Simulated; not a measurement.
`N[CH2][ZnH]` + `O[SiH2]F` → `F[SiH2][O][ZnH]` + CH₃NH₂ at 298.15 K and 1 bar (ligand exchange at a Zn–C bond).

Program: an electronic-structure code. Geometries: PBE0-D4/def2-TZVP. ΔE: electronic, gas phase. CCSD(T)/CBS adds triple-zeta CCSD(T) − MP2 to the extrapolated MP2 energy (def2 sets, frozen cores). Scalar relativity is left out up to krypton. One conformer a species, not always the lowest.

| species | CCSD(T)/CBS energy (Eh) | H − E (kJ/mol) | S (J/(mol·K)) |
| --- | --- | --- | --- |
| `N[CH2][ZnH]` | -1874.10358 | 172.4 | 296.0 |
| `O[SiH2]F` | -465.96250 | 103.4 | 276.2 |
| `F[SiH2][O][ZnH]` | -2244.35972 | 100.0 | 341.5 |
| CH₃NH₂ | -95.75281 | 180.0 | 240.4 |

H − E and S are ideal-gas, rigid-rotor, harmonic terms from PBE0-D4/def2-TZVP, for one conformer and one mirror image of each species. 1 Eh = 2625.50 kJ/mol, R = 8.31446 J/(mol·K).

**Question.** By hand: ΔE, ΔH, ΔS and ΔG.

**Answer.** ΔE = (-2244.35972) + (-95.75281) − (-1874.10358) − (-465.96250) = -0.04645 Eh = -122.0 kJ/mol. Δ(H − E) = 100.0 + 180.0 − 172.4 − 103.4 = 4.2, so ΔH = -117.8 kJ/mol. ΔS = 341.5 + 240.4 − 296.0 − 276.2 = 9.7 J/(mol·K). ΔG = -117.8 − 298.15 × (9.7)/1000 = -120.7 kJ/mol.

**Question.** By hand: the equilibrium constant, and the temperature at which ΔG would vanish if ΔH and ΔS stayed fixed.

**Answer.** log₁₀ K = −ΔG/(RT ln 10) = 21.1. ΔH and −TΔS have one sign here, so there is no such temperature.

The number of gas molecules stays the same, so ΔS is small and ΔH decides. A doubt of 5 kJ/mol in ΔE shifts log₁₀ K by 0.9 here. Other conformers and mirror images would add mixing entropy, several J/(mol·K) or more a flexible species. Modes under 60 cm⁻¹, often nearly free rotors, make the harmonic entropy too high. These are equilibria of isolated gas molecules and say nothing of rates. Largest T1 diagnostic: 0.015 (customary marks: 0.02 for closed shells, 0.045 for open ones).

ΔS is within the doubt of such terms, so its sign, and with it that verdict, could turn.

Wall-clock times of runs on species here (6 to 8 atoms): PBE0-D4/def2-TZVP relaxation (4 runs), 4.4 to 41 s each; PBE0-D4/def2-TZVP vibrational analysis (4 runs), 25 s to 1.8 min each. They ran on 2 threads of AMD EPYC 9B14 or Arm Neoverse V2 (where recorded). Some hosts were shared, and the program was a development build.
